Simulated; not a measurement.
All-electron atom: Db+ in [Rn] 5f14 6d2 7s2. Calculated with a radial shooting solver on a logarithmic mesh with Libxc functionals: Dirac Kohn-Sham, PBE, spin-unpolarised, spherical densities, point nucleus; open shells fill j = l - 1/2 first.

Normalised radial functions P(r) = r R(r) (large component), r in bohr:

```
   r/bohr * 5f7/2 (the largest magnitude, 1.14, reaches the edge; | marks zero)
 0.001245                             *
 0.001462                             *
 0.001715                             *
 0.002013                             *
 0.002362                             *
 0.002794                             *
 0.003279                             *
 0.003848                             *
 0.004515                             *
 0.005299                             *
 0.006218                             *
 0.007297                             *
 0.008563                             *
  0.01005                             *
  0.01179                             *
  0.01384                             *
  0.01624                             *
  0.01906                             *
  0.02236                             *
  0.02625                             *
   0.0308                             *
  0.03614                             |*
  0.04241                             |*
  0.04977                             |*
  0.05841                             | *
  0.06854                             |  *
  0.08108                             |    *
  0.09515                             |      *
   0.1117                             |        *
    0.131                             |           *
   0.1538                             |             *
   0.1805                             |              *
   0.2118                             |             *
   0.2485                             |           *
   0.2916                             |      *
   0.3422                             *
   0.4016                     *       |
   0.4713             *               |
   0.5531      *                      |
    0.649   *                         |
   0.7616  *                          |
   0.8938    *                        |
    1.049        *                    |
    1.231            *                |
    1.444                *            |
    1.695                    *        |
    1.989                       *     |
    2.353                          *  |
    2.761                           * |
     3.24                            *|
    3.803                             *
    4.463                             *
    5.237                             *
    6.146                             *
    7.212                             *
    8.463                             *
    9.932                             *
    11.65                             *
```

5f7/2: eigenvalue -29.755 eV, 1 radial node at r = 0.341 bohr, <r> = 0.915 bohr, 90 % of the charge inside 1.43 bohr.

Time and hardware: the run behind this took 0.25 s on one thread (processor not recorded).
